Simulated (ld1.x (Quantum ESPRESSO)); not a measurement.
## Scattering properties, TM potential for K

ld1.x (Quantum ESPRESSO) 7.5 input, shortened:

```
&input
   title='K', zed=19., rel=1, dft='PBE', iswitch=3,
   config='[Ar] 3d-2 4s0.75 4p0.25'
 /
 &inputp
   pseudotype=2, tm=.true., lloc=2,
   nlcc=.false.
 /
3
3S  1  0   2.00   0.00  1.60  1.60  0.0
3P  2  1   6.00   0.00  2.15  2.15  0.0
3D  3  2  -2.00   0.05  1.70  1.70  0.0
 &test
   configts(1)='3s2 3p6 4s0.75 4p0.25'
 /
```

Occupied shells without a wave of their own: 4p, 4s. They enter only through the test configuration that unscreens the potential.

The phase is arctan(r·u′/u) with u = r·R(r), unwrapped; energies in Ry, scanned from -5 to 5 Ry. A pole is an energy at which the radial function vanishes at the test radius. The pseudo phase is shifted by a multiple of π to meet the all-electron one at the reference energy, and phase errors are pseudo minus all-electron; the curves can meet again beyond the range given. Levels narrower than the energy grid can be missing from the lists of poles.

```json
{"channel": "s", "radius (bohr)": "2.34", "reference energy (Ry)": "-2.63", "poles, all-electron": "-2.35", "poles, pseudo": "-2.35, 3.00", "unbroken range about the reference energy with phases within 0.05 rad": "below 0.3", "phase error 1 Ry above the reference energy (rad)": "-0.002"}
{"channel": "p", "radius (bohr)": "2.34", "reference energy (Ry)": "-1.41", "poles, all-electron": "-0.95", "poles, pseudo": "-0.95", "unbroken range about the reference energy with phases within 0.05 rad": "the whole range", "phase error 1 Ry above the reference energy (rad)": "+0.001"}
{"channel": "d", "radius (bohr)": "2.34", "reference energy (Ry)": "0.05", "poles, all-electron": "1.15", "poles, pseudo": "1.17", "unbroken range about the reference energy with phases within 0.05 rad": "below 2.8", "phase error 1 Ry above the reference energy (rad)": "+0.005"}
```

Phases in the s channel:

| E (Ry) | all-electron | pseudo |
| --- | --- | --- |
| -5.00 | 1.339 | 1.339 |
| -4.48 | 1.313 | 1.313 |
| -3.96 | 1.269 | 1.269 |
| -3.44 | 1.171 | 1.170 |
| -2.92 | 0.459 | 0.457 |
| -2.40 | -1.539 | -1.540 |
| -1.88 | -1.712 | -1.713 |
| -1.36 | -1.789 | -1.791 |
| -0.84 | -1.854 | -1.859 |
| -0.32 | -1.933 | -1.946 |
| 0.20 | -2.050 | -2.087 |
| 0.72 | -2.265 | -2.398 |
| 1.24 | -2.743 | -3.236 |
| 1.76 | -3.577 | -4.132 |
| 2.28 | -4.130 | -4.480 |
| 2.80 | -4.374 | -4.655 |
| 3.32 | -4.498 | -4.805 |
| 3.84 | -4.574 | -5.063 |
| 4.36 | -4.626 | -6.294 |
| 4.88 | -4.665 | -7.411 |

Time and hardware: the run behind this took 2.1 s of wall time on one thread (processor not recorded).
